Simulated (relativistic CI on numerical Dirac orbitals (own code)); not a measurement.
## Line list: Electric-dipole lines, Th LXXII

Method of calculation: Dirac-Coulomb-Breit CI, KLI orbitals optimised for each configuration, model QED (radiative potential, 1s self-energy scaled to tabulated hydrogen-like ionisation energies), unscaled Slater integrals (own radial code, finite nucleus).

Configurations in the expansion (outside the closed core [Ne]): 3s²3p⁶3d, 3s²3p⁵3d², 3s3p⁶3d², 3s²3p⁶4s, 3s²3p⁶4p, 3s²3p⁶4d, 3s²3p⁵3d4s, 3s²3p⁶4f, 3s²3p⁵3d4p, 3s²3p⁵3d4d, 3s²3p⁵3d4f, 3s3p⁶3d4s, 3p⁶3d²4p, 3s3p⁶3d4p, 3s²3p⁶5s, 3s²3p⁶5p, 3s3p⁶3d4d, 3s²3p⁶5d, 3s3p⁶3d4f, 3s²3p⁶5f, 3s²3p⁶5g, 3p⁶3d³, 3p⁵3d⁴, 3p⁵3d³4s, 3p⁶3d²4s, 3p⁵3d²4s², 3p⁶3d²4d, 3p⁵3d³4d, 3p⁵3d²4s4d. Double excitations out of closed p, d and f shells are left out; levels of such configurations are missing from the list, as are those of other unlisted configurations, and high levels can miss mixing partners. These lack a partner that the ground configuration has and come out too high: 3s²3p⁵3d4p, 3s²3p⁵3d4f.

| λ vac (nm) | Lower | Upper | A (s⁻¹) | gf | Branching (%) |
| --- | --- | --- | --- | --- | --- |
| 0.28261 | 3s²3p⁶3d ²D3/2 [1] | 3s²3p⁵3d4d ²D°3/2 [281] | 3.57e+14 | 1.71e+00 | 99.8 |
| 0.28262 | 3s²3p⁶3d ²D5/2 [2] | 3s²3p⁵3d4d ²F°7/2 [351] | 3.23e+14 | 3.09e+00 | 99.8 |
| 0.28267 | 3s²3p⁶3d ²D3/2 [1] | 3s²3p⁵3d4d ²F°5/2 [280] | 3.97e+14 | 2.86e+00 | 99.8 |
| 0.28270 | 3s²3p⁶3d ²D5/2 [2] | 3s²3p⁵3d4d ²P°3/2 [350] | 4.35e+14 | 2.09e+00 | 99.7 |
| 0.28340 | 3s²3p⁶3d ²D5/2 [2] | 3s²3p⁵3d4d ²D°5/2 [346] | 2.50e+14 | 1.81e+00 | 99.8 |
| 0.29606 | 3s²3p⁵3d² ⁴D°3/2 [3] | 3s²3p⁵3d4f ⁴F5/2 [310] | 3.41e+14 | 2.69e+00 | 50.5 |
| 0.29609 | 3s²3p⁶3d ²D3/2 [1] | 3s²3p⁶4f ²F°5/2 [237] | 4.44e+14 | 3.50e+00 | 93.5 |
| 0.29618 | 3s²3p⁵3d² ⁴F°5/2 [5] | 3s²3p⁵3d4f ⁴G7/2 [315] | 5.04e+14 | 5.30e+00 | 70.5 |
| 0.29639 | 3s²3p⁵3d² ²G°7/2 [6] | 3s²3p⁵3d4f ²H9/2 [314] | 7.06e+14 | 9.30e+00 | 95.8 |
| 0.29641 | 3s²3p⁵3d² ⁴G°9/2 [9] | 3s²3p⁵3d4f ⁴G9/2 [374] | 1.99e+14 | 2.62e+00 | 40.1 |
| 0.29644 | 3s²3p⁵3d² ⁴D°1/2 [4] | 3s²3p⁵3d4f ⁴F3/2 [309] | 5.85e+14 | 3.08e+00 | 79.7 |
| 0.29654 | 3s²3p⁵3d² ⁴G°9/2 [9] | 3s²3p⁵3d4f ²H11/2 [372] | 3.63e+14 | 5.74e+00 | 73.1 |
| 0.29690 | 3s²3p⁵3d² ²G°7/2 [14] | 3s²3p⁵3d4f ²H9/2 [383] | 3.73e+14 | 4.92e+00 | 75.8 |
| 0.29713 | 3s²3p⁵3d² ²G°9/2 [18] | 3s²3p⁵3d4f ²H11/2 [399] | 4.68e+14 | 7.44e+00 | 92.6 |
| 0.29715 | 3s²3p⁵3d² ²H°11/2 [13] | 3s²3p⁵3d4f ²I13/2 [376] | 5.27e+14 | 9.76e+00 | 99.0 |
| 0.29719 | 3s²3p⁵3d² ²F°7/2 [16] | 3s²3p⁵3d4f ⁴G9/2 [391] | 3.22e+14 | 4.27e+00 | 72.7 |
| 0.29783 | 3s²3p⁵3d² ²P°3/2 [7] | 3s²3p⁵3d4f ²P3/2 [320] | 4.54e+14 | 2.42e+00 | 87.0 |
| 0.29787 | 3s²3p⁵3d² ²P°3/2 [7] | 3s²3p⁵3d4f ²D5/2 [319] | 4.19e+14 | 3.35e+00 | 75.6 |
| 0.30807 | 3s²3p⁶3d ²D5/2 [2] | 3s²3p⁶4f ²F°7/2 [240] | 4.65e+14 | 5.29e+00 | 100.0 |
| 0.30845 | 3s²3p⁵3d² ⁴G°9/2 [9] | 3s²3p⁵3d4f ²H11/2 [321] | 3.76e+14 | 6.44e+00 | 88.7 |
| 0.30877 | 3s²3p⁵3d² ⁴F°7/2 [10] | 3s²3p⁵3d4f ⁴F9/2 [322] | 3.52e+14 | 5.03e+00 | 81.6 |
| 0.30885 | 3s²3p⁵3d² ⁴D°5/2 [8] | 3s²3p⁵3d4f ⁴D7/2 [316] | 3.77e+14 | 4.32e+00 | 82.0 |
| 0.30900 | 3s²3p⁵3d² ²G°7/2 [14] | 3s²3p⁵3d4f ²G9/2 [327] | 2.33e+14 | 3.33e+00 | 54.9 |
| 0.30901 | 3s²3p⁵3d² ⁴P°5/2 [12] | 3s²3p⁵3d4f ⁴D7/2 [324] | 3.15e+14 | 3.61e+00 | 72.2 |
| 0.30917 | 3s²3p⁵3d² ²H°11/2 [13] | 3s²3p⁵3d4f ²I13/2 [323] | 3.58e+14 | 7.19e+00 | 100.0 |
| 0.30961 | 3s²3p⁵3d² ²F°7/2 [16] | 3s²3p⁵3d4f ⁴G9/2 [329] | 3.24e+14 | 4.65e+00 | 84.0 |
| 0.30975 | 3s²3p⁵3d² ²G°9/2 [18] | 3s²3p⁵3d4f ⁴H11/2 [337] | 3.40e+14 | 5.88e+00 | 93.1 |
| 0.95856 | 3s²3p⁶3d ²D3/2 [1] | 3s²3p⁵3d² ²D°3/2 [34] | 2.78e+13 | 1.53e+00 | 99.9 |
| 0.96749 | 3s²3p⁶3d ²D5/2 [2] | 3s²3p⁵3d² ²F°7/2 [41] | 1.62e+13 | 1.82e+00 | 100.0 |
| 0.97088 | 3s²3p⁶3d ²D5/2 [2] | 3s²3p⁵3d² ²D°5/2 [40] | 1.79e+13 | 1.52e+00 | 99.9 |

Terms are leading LS components. Brackets give the number of a level in order of energy, since labels repeat. The list gives strong lines, with weight on those to low levels, without lines whose two gauges differ by over a factor of 2.5, among the lowest 400 of 2758 levels, so that lines to higher ones, which can be the strongest, are missing. Levels whose partners in the same complex of configurations lie outside the list can be far off, and so can their lines. Rates are taken at the computed energies, electric ones in the length gauge.

At this charge energies of transitions that change n are usually good to better than 1 %, and those within a shell (Δn = 0) to a few per cent.

LS names give the leading component of a level, which can be under half, so a name can repeat, a term be missing and a line seem to break the LS rules.

Cost: the calculation behind this took 3.2 s (wall time) on one thread of Arm Neoverse V2. The host was shared, so the time is rough.
